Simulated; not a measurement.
A structure relaxed at r2SCAN-D4/def2-SVP, charge 0, singlet:

```xyz
6

B     1.316   -2.612    1.671
B    -1.706    2.200   -1.897
C     0.848   -1.221    1.225
C    -0.175    0.560   -0.354
C     0.348   -0.377    0.454
C    -0.631    1.451   -1.099
```

Problem. Give its formula and point group.

Solution. the cluster B₂C₄. Point group C2 (tolerance 0.1 Å).

Problem. Summarise the bond lengths by kind (pairs closer than 1.2 times the sum of covalent radii, bridged metal pairs left out).

Solution. 3 × C–C 1.25 to 1.34 Å; 2 × B–C 1.53 Å.

The restricted singlet is unstable towards broken spin symmetry in Hartree–Fock (as tested in another run); at r2SCAN-D4/def2-SVP this wasn't settled. Another isomer (singlet) lies 0.84 eV lower at PBE0-D4/def2-TZVP; other spin states weren't run for this one.

Timing: the r2SCAN-D4/def2-SVP relaxation behind this (6 atoms in its input) needed 7 s on 4 threads of Arm Neoverse V2. The host was shared with other jobs. The program was a development build.
